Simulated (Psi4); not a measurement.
C2H4N, charge -1, singlet, geometry from GFN2-xTB (a gas-phase anion, which may not be bound at this level); PBE0/cc-pVDZ (Psi4).

Psi4 was given this input:
```
memory 2 GB

molecule mol {
-1 1
C     0.000537   -0.297633    0.737391
N     0.022080    0.898120   -0.002104
C    -0.015247   -0.300697   -0.735989
H    -0.916634   -0.649093    1.279411
H    -0.943803   -0.654368   -1.256770
H     0.910653   -0.694062    1.259929
H     0.883484   -0.699336   -1.276251
}

set {
  basis cc-pvdz
  reference rks
  dft_pruning_scheme robust
}

energy('pbe0')
print_variables()
```

**Question.** What does Psi4 print? Leave out banner, timings and long lists.

**Answer.** 
```
   => Loading Basis Set <=

    Name: CC-PVDZ
    Role: ORBITAL
    Keyword: BASIS

         ---------------------------------------------------------
                                   SCF
               by Justin Turney, Rob Parrish, Andy Simmonett
                          and Daniel G. A. Smith
                              RKS Reference
         ---------------------------------------------------------

  ==> Geometry <==

    Molecular point group: c1
    Full point group: C1

    Geometry (in Angstrom), charge = -1, multiplicity = 1:

       Center              X                  Y                   Z               Mass
    ------------   -----------------  -----------------  -----------------  -----------------
         C           -0.001029552988    -0.361355105336     0.737540164141    12.000000000000
         N            0.020513447012     0.834397894664    -0.001954835859    14.003074004430
         C           -0.016813552988    -0.364419105336    -0.735839835859    12.000000000000
         H           -0.918200552988    -0.712815105336     1.279560164141     1.007825032230
         H           -0.945369552988    -0.718090105336    -1.256620835859     1.007825032230
         H            0.909086447012    -0.757784105336     1.260078164141     1.007825032230
         H            0.881917447012    -0.763058105336    -1.276101835859     1.007825032230

  Running in c1 symmetry.

  Rotational constants: A =      0.91213  B =      0.73687  C =      0.48688 [cm^-1]
  Rotational constants: A =  27344.84338  B =  22090.67209  C =  14596.15205 [MHz]
  Nuclear repulsion =   69.561359339057674

  Charge       = -1
  Multiplicity = 1
  Electrons    = 24
  Nalpha       = 12
  Nbeta        = 12

  ==> Algorithm <==

  SCF Algorithm Type is DF.
  DIIS enabled.
  MOM disabled.
  Fractional occupation disabled.
  Guess Type is SAD.
  Energy threshold   = 1.00e-06
  Density threshold  = 1.00e-06
  Integral threshold = 1.00e-12

  ==> Primary Basis <==

  Basis Set: CC-PVDZ
    Blend: CC-PVDZ
    Number of shells: 30
    Number of basis functions: 62
    Number of Cartesian functions: 65
    Spherical Harmonics?: true
    Max angular momentum: 2

  ==> DFT Potential <==

   => LibXC <=

    Version 7.1.2
    S. Lehtola, C. Steigemann, M. J. T. Oliveira, and M. A. L. Marques,  SoftwareX 7, 1–5 (2018) (10.1016/j.softx.2017.11.002)

   => Composite Functional: PBE0 <=

    PBE0 Hyb-GGA Exchange-Correlation Functional

[...]
   @DF-RKS iter   3:  -133.08387829359393   -1.21864e+00   4.00052e-03 DIIS/ADIIS
   @DF-RKS iter   4:  -133.10557307045192   -2.16948e-02   2.13791e-03 DIIS/ADIIS
   @DF-RKS iter   5:  -133.11348076361796   -7.90769e-03   1.32865e-04 DIIS/ADIIS
   @DF-RKS iter   6:  -133.11351993508677   -3.91715e-05   2.64364e-05 DIIS
   @DF-RKS iter   7:  -133.11352150239210   -1.56731e-06   3.39833e-06 DIIS
   @DF-RKS iter   8:  -133.11352152836906   -2.59770e-08   4.54012e-07 DIIS
  Energy and wave function converged.

  ==> Post-Iterations <==

   Electrons on quadrature grid:
      Ntotal   =   23.9999967021 ; deviation = -3.298e-06

    Orbital Energies [Eh]
    ---------------------

    Doubly Occupied:

[...]
    Virtual:

[...]
    Final Occupation by Irrep:
              A
    DOCC [    12 ]
    NA   [    12 ]
    NB   [    12 ]

  @DF-RKS Final Energy:  -133.11352152836906

   => Energetics <=

    Nuclear Repulsion Energy =             69.5613593390576739
    One-Electron Energy =                -322.7199474288931924
    Two-Electron Energy =                 134.7290614196296588
    DFT Exchange-Correlation Energy =     -14.6839948581631958
    Empirical Dispersion Energy =           0.0000000000000000
    VV10 Nonlocal Energy =                  0.0000000000000000
    Total Energy =                       -133.1135215283690627

Computation Completed

Properties will be evaluated at   0.000000,   0.000000,   0.000000 [a0]

Properties computed using the SCF density matrix

 Multipole Moments:

 ------------------------------------------------------------------------------------
     Multipole            Electronic (a.u.)      Nuclear  (a.u.)        Total (a.u.)
 ------------------------------------------------------------------------------------

 L = 1.  Multiply by 2.5417464519 to convert [e a0] to [Debye]
 Dipole X            :          0.0524704           -0.0680882           -0.0156178
 Dipole Y            :          2.1343729           -2.7695966           -0.6352237
 Dipole Z            :         -0.0050005            0.0064889            0.0014884
 Magnitude           :                                                    0.6354174

 ------------------------------------------------------------------------------------

  Variable Map:
  ----------------------------------------------------------------------------
[...]
  Array Variable Map:
  ----------------------------------------------------------------------------
[...]
[...]
```
